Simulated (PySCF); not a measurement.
The numbers are results of M06-2X/def2-TZVP // PBE0-D3(BJ)/def2-TZVP (PySCF), not measurements. Gas-phase values, no solvent. One relaxed conformer stands for a flexible species; it need not be the lowest. Excitations are Tamm–Dancoff values on a coarser integration grid. The basis has no diffuse functions, so Rydberg states are missing or too high.

Reference species (SMILES): `[SiH]([SiH3])([SiH3])O` (H–O–Si–Si torsion 57°) (neutral, multiplicity 1).

- HOMO: -8.60 eV
- S1 excitation (TDA): 5.66 eV

Changed species: `[SiH2](O)[SiH2][SiH3]` (H–O–Si–Si torsion 178°, O–Si–Si–Si torsion 51°).

**Question.** Give the shifts of the HOMO and S1 excitation (TDA).

**Answer.** the HOMO falls by 0.18 eV, to -8.78 eV; the S1 excitation (TDA) rises by 0.56 eV, to 6.22 eV.
